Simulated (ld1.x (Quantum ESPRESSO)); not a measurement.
# francium, TM: configuration errors across variants

```json
{"Element": "Fr (Z = 87)", "Generator": "ld1.x (Quantum ESPRESSO) 7.5", "Type": "norm-conserving Troullier–Martins (Kleinman–Bylander form)", "Functional": "PBE", "Relativity": "scalar-relativistic", "Frozen core": "[Xe] 4f14 5d10 6s2", "Valence charge": "7", "Reference configuration": "6p6 6d0 7s0 7p0 (charge +1)", "Partial waves": "7s (bound, empty): rc 4.20 bohr; 6p (bound): rc 2.40 bohr; 6d (bound, empty): rc 4.20 bohr", "Local potential": "all-electron potential smoothed inside 4.05 bohr (lloc = -2)", "Core correction": "Bessel-smoothed model core inside 1.45 bohr"}
```

All-electron excitation energies from the reference (eV): (1) 6p6 6d0 7s1 7p0 -4.036; (2) 6p6 6d0 7s0.5 7p0 -2.502; (3) 6p6 6d0 7s0 7p1 -2.429; (4) 6p6 6d1 7s0 7p0 -2.109; (5) 6p5 6d0 7s1 7p0 12.241; (6) 6p6 6d0.5 7s0.5 7p0 -3.069.

Tests that are not counted but printed errors over 1 eV. “local potential all-electron potential smoothed inside 1.86 bohr (lloc = -2)”: 6p5 6d0 7s1 7p0 (solver errors, printed error -2.0 eV).

A true bound ghost makes a file unfit for plane-wave use even where its test errors are small: the radial tests pick states by their node count and pass the ghost by. Where a test does run into it, the solver fails or the error is huge.

Errors AE − PS in meV (a dash: test not solved or not reliable):

```tsv
change	(1)	(2)	(3)	(4)	(5)	(6)	bound ghosts
base	+2.9	+0.5	-40	-3.1	-127	0.0	none
local potential all-electron potential smoothed inside 1.86 bohr (lloc = -2)	+2.9	+0.6	+6.8	-1.9	–	+0.7	s
local potential all-electron potential smoothed inside 2.28 bohr (lloc = -2)	+0.9	+0.1	+2.8	-1.9	-125	-0.2	s
local potential all-electron potential smoothed inside 3.62 bohr (lloc = -2)	+5.2	+1.1	-14	-2.3	-79	+1.5	s
local potential all-electron potential smoothed inside 4.00 bohr (lloc = -2)	+3.3	+0.6	-34	-2.9	-121	+0.3	none
local potential all-electron potential smoothed inside 4.64 bohr (lloc = -2)	+1.3	+0.1	-67	-4.1	-147	-1.2	none
```

(1) Give the same row for: local potential all-electron potential smoothed inside 2.94 bohr (lloc = -2).

## Answers

(1) -21, -2.6, +6.6, -2.0, –, -8.1; bound ghosts: s. Not counted: 6p5 6d0 7s1 7p0 (solver errors, printed error -2.4 eV).

Cost: 7 timed runs behind this took 1.8 to 2.4 s of wall time each (median 2 s), on one thread (processor not recorded).
